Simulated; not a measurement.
Results of a calculation; reference values are marked as such.
Problem. These are the eigenvalues of the occupied orbitals of an atom or ion with whole-number occupations (eV). Code: a radial shooting solver on a logarithmic mesh with Libxc functionals. Model: Dirac Kohn-Sham, PBE, spin-unpolarised, spherical densities, point nucleus.

orbital  eigenvalue
1s1/2     -126718.9
2s1/2     -25057.14
2p1/2     -24228.75
2p3/2     -19725.35
3s1/2     -7373.644
3p1/2     -7000.101
3p3/2     -5947.362
3d3/2     -5369.562
3d5/2     -5159.520
4s1/2     -2827.442
4p1/2     -2657.521
4p3/2     -2362.217
4d3/2     -2096.300
4d5/2     -2040.617
4f5/2     -1696.875
4f7/2     -1680.978

Which element is it, and in what charge state? The configuration may be excited. Open shells, if any, are shared by 2j + 1.

Solution. Z = 95, americium, charge +38: Am38+ in [Kr] 4d10 4f11. The list shows which subshells hold electrons but not how many an open one holds; the 1s level, -4656.8 hartree, gives Z - s = 96.5 by -(Z - s)^2/2, which with screening and relativity narrows Z to a few neighbours, and the depths of the outer levels then fix element, charge and occupations together.

The run behind this took 0.14 s on one thread (processor not recorded).
